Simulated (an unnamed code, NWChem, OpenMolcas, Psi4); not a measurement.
# A small benchmark: dipole moment

6 molecules with halogens; the dipole moment in D, computed less measured. Shapes, held fixed at every level: PBE0-D4/def2-TZVP. No vibrational averaging. Dipoles are compared by magnitude; molecules under 1 D, whose direction can flip, are left out. Programs: unnamed code, NWChem 7.3.0, OpenMolcas 26.06, Psi4 1.11. A level may come from different programs for different species; with the same settings they agree closely. Measured values: NIST CCCBDB.

Levels: A = PBE/def2-SVPD; B = PBE-D4/def2-TZVPP; C = B3LYP/def2-SVPD.

| molecule | measured | A | B | C |
| --- | --- | --- | --- | --- |
| CH2Br2 (dibromomethane) | 1.43 | -0.05 | 0.00 | 0.00 |
| CH3I (methyl iodide) | 1.62 | 0.00 | +0.03 | +0.04 |
| CHCl2F (dichlorofluoromethane) | 1.29 | -0.09 | -0.13 | -0.02 |
| CHF3 (SMILES FC(F)F) | 1.65 | -0.15 | -0.22 | -0.02 |
| C2H3Cl (SMILES C=CCl) | 1.45 | -0.08 | -0.19 | -0.01 |
| C2HF3 (trifluoroethylene) | 1.40 | -0.24 | -0.31 | -0.11 |

Which level does best on this set, which worst, and which err to one side?


```json
{"level": "PBE/def2-SVPD", "kind": "GGA", "mean error": "-0.102", "mean absolute error": "0.102", "worst case": "C2HF3"}
{"level": "PBE-D4/def2-TZVPP", "kind": "GGA", "mean error": "-0.137", "mean absolute error": "0.147", "worst case": "C2HF3"}
{"level": "B3LYP/def2-SVPD", "kind": "global hybrid", "mean error": "-0.020", "mean absolute error": "0.033", "worst case": "C2HF3"}
```

On this set B3LYP/def2-SVPD has the smallest mean absolute error and PBE-D4/def2-TZVPP the largest. PBE/def2-SVPD is too low in 5 of 6; PBE-D4/def2-TZVPP is too low in 4 of 6. The levels differ in basis as well as in method. The tabulated value of C2HF3 is in doubt (older tables, estimates, or at odds with other calculations) and kept here. Over the 5 molecules whose values aren't doubted the mean absolute errors are A 0.074; B 0.114; C 0.018. For atoms past krypton def2 sets carry core potentials with scalar relativity. Relativity is left out for Br. The set is small.

Run times, on various AMD EPYC, Arm Neoverse and Intel Xeon processors (where recorded), for example: PBE-D4/def2-TZVPP single point in the unnamed code (6 runs, 5 to 6 atoms), 0.55 to 1.4 s each on 2 to 4 threads; PBE0-D4/def2-TZVP vibrational analysis in the unnamed code (6 runs, 5 to 6 atoms), 11 to 42 s each on 2 to 4 threads. The times give a sense of scale. Some hosts were shared, and the unnamed code was a development build.
